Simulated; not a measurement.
Reactions of C2H9NSSi (`C[Si](C)(N)S`).

Isolated molecules relaxed with PBE0-D4/def2-TZVP; ΔE leaves out vibrations. CCSD(T)/CBS adds triple-zeta CCSD(T) − MP2 to the extrapolated MP2 energy (def2 sets, frozen cores). This one scheme is used for every species, atoms too. Functionals use def2-TZVPP. No spin–orbit coupling; open shells (•) take unrestricted orbitals. Spin–orbit coupling would lower the free atoms: a little for C, S, Si. One conformer a species, not always the lowest.

```
                                                        reaction  PBE-D4 (kJ/mol)  ωB97X-V (kJ/mol)  ωB97M-V (kJ/mol)  CCSD(T)/CBS(def2) (kJ/mol)
                              `C[Si](C)(N)S` → CH₃NH₂ + `C[Si]S`              300               325               314                         318
                                `C[Si](C)(N)S` → `C[Si]C` + `NS`              448               466               456                         464
                    `C[Si](C)(N)S` + HCl → `C[Si](N)(S)Cl` + CH₄             -114              -116              -117                        -115
                                 `C[Si](C)(N)S` → `CNC([SiH3])S`              319               324               334                         333
                     `C[Si](C)(N)S` + NH₃ → `C[Si](C)(N)N` + H₂S               19                 9                 9                          10
                     `C[Si](C)(N)S` + H₂O → `C[Si](C)(N)O` + H₂S              -30               -43               -43                         -38
`C[Si](C)(N)S` + `O[Si](O)(F)F` → `CO[Si](O)(F)F` + `C[SiH](N)S`              104                98               105                         106
                     `C[Si](C)(N)S` + H₂S → `C[Si](C)(S)S` + NH₃              -16                -6                -6                          -9
                                 `C[Si](C)(N)S` → `CN(C)[SiH2]S`              155               154               163                         162
                    `C[Si](C)(N)S` → 2 C• + 9 H• + N• + S• + Si•             5147              5111              5115                        5093
```

Largest T1 diagnostic: 0.014, for `C[Si]S`.

Wall-clock times of runs on species here (2 to 15 atoms): PBE-D4/def2-TZVPP single point (19 runs), 0.2 to 3.8 s each on 2 to 4 threads, plus one NVIDIA H100 GPU for one of the runs; B97M-V/def2-TZVPP single point (13 runs), 0.55 to 10 s each on 2 to 4 threads; PBE0-D4/def2-TZVP relaxation (19 runs), 0.6 s to 2.1 min each on 2 to 4 threads, plus one NVIDIA H100 GPU for one of the runs; CCSD(T)/def2-TZVPP single point (19 runs), 0.25 s to 16 min each on 2 to 4 threads, plus one NVIDIA H100 GPU for one of the runs. They ran on various AMD EPYC, Arm Neoverse and Intel Xeon processors (where recorded). Some hosts and some GPUs were shared with other jobs. The program was a development build.
